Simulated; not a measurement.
Values are calculated unless marked as measured or tabulated.
Species: Ge4+. Configuration: [Ar] 3d9 4p1 (not the ground configuration).

Level of theory: scalar-relativistic Kohn-Sham, r2SCAN, spin-polarised, spherical densities, finite nucleus; open shells are filled with parallel spins first; meta-GGA in the generalised Kohn-Sham scheme; Fermi nuclear charge, rms radius 4.0742 fm (a radial shooting solver on a logarithmic mesh with Libxc functionals).

Energy parts (eV):
part                       energy
total                  -56976.492
kinetic                 58014.948
electron-nucleus      -135613.971
Hartree                 22744.486
exchange-correlation    -2121.955

Orbitals (lengths in bohr, moments of r in powers of bohr):
| orbital | occ. | eigenvalue (eV) | <r^4> |
|---|---|---|---|
| 1s up | 1 | -11056.02 | 0.00002281 |
| 1s down | 1 | -11055.91 | 0.00002281 |
| 2s up | 1 | -1448.527 | 0.004683 |
| 2s down | 1 | -1447.399 | 0.004672 |
| 2p up | 3 | -1271.838 | 0.003449 |
| 2p down | 3 | -1270.923 | 0.003439 |
| 3s up | 1 | -235.9298 | 0.3065 |
| 3s down | 1 | -234.0207 | 0.3080 |
| 3p up | 3 | -180.9841 | 0.3838 |
| 3p down | 3 | -179.0420 | 0.3850 |
| 3d up | 5 | -91.1960 | 0.7523 |
| 3d down | 4 | -89.0977 | 0.7425 |
| 4p up | 1 | -44.9710 | 26.61 |
| 4p down | 0 | -41.6705 | 27.91 |

The highest occupied level is 4p up at -44.971 eV. Summed over all electrons, <r^2> = 13.60 bohr^2, which gives a Langevin (diamagnetic) susceptibility term of -10.8 x 10^-6 cm^3/mol.

The calculation behind this took 0.2 s (wall time) on one thread (processor not recorded).
